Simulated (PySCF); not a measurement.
Intended: diiodomethane (CH2I2), singlet, at a GFN2-xTB geometry (core potentials on I), M06/def2-SV(P) in PySCF.

Input for PySCF:
```python
from pyscf import gto, scf, dft

mol = gto.M(
    atom='''
I    -0.27564858   -0.89498604    0.02551012
C    -0.00641288   -1.07119395    0.02814670
I     1.80242387    0.08126803   -0.01542511
H    -0.00348778   -1.66000468    0.93782473
H    -0.01666866   -1.70688575   -0.84935629
''',
    basis='def2-sv(p)',
    ecp={'I': 'def2-sv(p)'},
    charge=0,
    spin=0,
    verbose=5,
)

mf = dft.RKS(mol)
mf.xc = 'm06'
mf.kernel()
```

The log (banner, timings and long lists left out):

```
PySCF version 2.14.0

[INPUT] verbose = 5
[INPUT] max_memory = 4000
[INPUT] num. atoms = 5
[INPUT] num. electrons = 58
[INPUT] charge = 0
[INPUT] spin (= nelec alpha-beta = 2S) = 0
[INPUT] symmetry False subgroup None
[INPUT] Mole.unit = angstrom
[INPUT] Symbol           X                Y                Z      unit          X                Y                Z       unit  Magmom
[...]
[INPUT] ---------------- BASIS SET ----------------
[INPUT] l, kappa, [nprim/nctr], expnt,             c_1 c_2 ...
[INPUT] C
[...]
                                186.29004992      0.040638409211
                                42.251176346      0.18025593888
                                11.676557932      0.46315121755
                                3.5930506482      0.44087173314
[...]
                                2.0103545142      0.21117025112
                                0.54771004707     0.51328172114
[...]
[INPUT] H
[...]
                                1.9622572         0.13796524
                                0.44453796        0.47831935
[...]
[INPUT] I
[...]
                                1.7625986449      0.35271525193
[...]
                                23.336842412      -0.14989397324
                                19.583446104      0.36436474913
                                8.5112089186      -0.75538138199
                                2.1996161861      0.82816359356
                                1.0668970454      0.4216104811
[...]
                                10.558754576      -0.3837037278
                                1.5015895485      0.83554174719
                                0.64597173095     0.16787259488
[...]
                                15.616239482      -0.0050768108881
                                4.5266002139      0.29151065356
                                2.0529808766      0.51145783605
                                0.87640281623     0.31232025297
[...]
nuclear repulsion = 465.386640017352
number of shells = 30
number of NR pGTOs = 154
number of NR cGTOs = 70
basis = def2-sv(p)
ecp = {'I': 'def2-sv(p)'}

******** <class 'pyscf.dft.rks.RKS'> ********
method = RKS
initial guess = minao
damping factor = 0
level_shift factor = 0
DIIS = <class 'pyscf.scf.diis.CDIIS'>
diis_start_cycle = 1
diis_space = 8
diis_damp = 0
SCF conv_tol = 1e-09
SCF conv_tol_grad = None
SCF max_cycles = 50
direct_scf = True
direct_scf_tol = 1e-13
XC library pyscf.dft.libxc version 7.1.2
[...]
 -9.53566079e-01 -9.23751803e-01 -6.42653651e-01 -4.58185957e-01
 -3.16058651e-01 -3.00987761e-01 -2.39100929e-01 -2.01031911e-01
 -1.88991548e-01 -9.13533410e-03 -4.99996756e-03  1.87563270e-02
  8.91144709e-02  1.26495295e-01  1.40031277e-01  2.32303850e-01
  2.34860926e-01  3.22848742e-01  3.29931277e-01  3.40748873e-01
  3.55102530e-01  3.71461482e-01  4.03040280e-01  4.14422842e-01
  4.38897816e-01  4.44603764e-01  4.80246273e-01  5.30509914e-01
  5.36307970e-01  5.94289415e-01  6.32339134e-01  6.69912525e-01
  7.72501543e-01  7.78695259e-01  8.24258400e-01  9.23876641e-01
  1.27542040e+00  1.46787115e+00  2.01258204e+00  2.34793912e+00
  2.53273833e+00  2.59669515e+00  1.86114790e+01  1.86125738e+01
  1.90677220e+01  2.51154602e+01  2.65655420e+01  2.65658395e+01
  5.52483355e+01  5.62143519e+01]
nelec by numeric integration = 58.00040733335135
E1 = -1787.2985507819517  E2 = 774.5450683128976  Ecoul = 828.306240869964  Exc = -53.761172557066374
cycle= 13 E= -547.366842451702  delta_E= -1.47e-10  |g|= 3.16e-06  |ddm|= 0.00123
[...]
  mo_energy =
[-2.20113431e+01 -8.12163518e+00 -7.34473530e+00 -7.34413873e+00
 -6.83492361e+00 -5.41660234e+00 -4.87387139e+00 -4.86868281e+00
 -4.86651012e+00 -4.03129533e+00 -4.02690662e+00 -3.57183625e+00
 -3.57098311e+00 -2.50910277e+00 -1.94281026e+00 -1.93856421e+00
 -1.93641508e+00 -1.93128298e+00 -1.93127106e+00 -1.03233454e+00
 -9.53565763e-01 -9.23751416e-01 -6.42653097e-01 -4.58185998e-01
 -3.16058188e-01 -3.00987277e-01 -2.39100613e-01 -2.01031772e-01
 -1.88991485e-01 -9.13526446e-03 -4.99987716e-03  1.87563653e-02
  8.91145723e-02  1.26495487e-01  1.40031471e-01  2.32304110e-01
  2.34860727e-01  3.22848927e-01  3.29931249e-01  3.40748977e-01
  3.55102865e-01  3.71461888e-01  4.03040642e-01  4.14423252e-01
  4.38898296e-01  4.44604324e-01  4.80246321e-01  5.30510033e-01
  5.36308083e-01  5.94289474e-01  6.32339240e-01  6.69912515e-01
  7.72501722e-01  7.78695454e-01  8.24258483e-01  9.23877020e-01
  1.27542082e+00  1.46787156e+00  2.01258231e+00  2.34793920e+00
  2.53273857e+00  2.59669554e+00  1.86114798e+01  1.86125746e+01
  1.90677228e+01  2.51154609e+01  2.65655427e+01  2.65658401e+01
  5.52483362e+01  5.62143526e+01]
nelec by numeric integration = 58.0004073335437
E1 = -1787.298513719982  E2 = 774.545031250916  Ecoul = 828.3062015819665  Exc = -53.761170331050444
Extra cycle  E= -547.366842451714  delta_E= -1.19e-11  |g|= 2.89e-06  |ddm|= 0.000227
converged SCF energy = -547.366842451714
```

Q: What went wrong, and how is it mended?

A: Atom 1 was placed far too close to atom 2. The run ends without an error, but with the wrong result: -547.36684 Eh against -634.75116 Eh for the correct input (87.38 Eh). Signs: nuclear repulsion 465.39 Eh in place of 191.65 Eh. Mend: move it back to a bonding distance.
```diff
     atom='''
-I    -0.27564858   -0.89498604    0.02551012
-C    -0.00641288   -1.07119395    0.02814670
-I     1.80242387    0.08126803   -0.01542511
-H    -0.00348778   -1.66000468    0.93782473
-H    -0.01666866   -1.70688575   -0.84935629
+I    -1.801318    0.103525    0.010569
+C    -0.006413   -1.071194    0.028147
+I     1.802424    0.081268   -0.015425
+H    -0.003488   -1.660005    0.937825
+H    -0.016669   -1.706886   -0.849356
 ''',
```
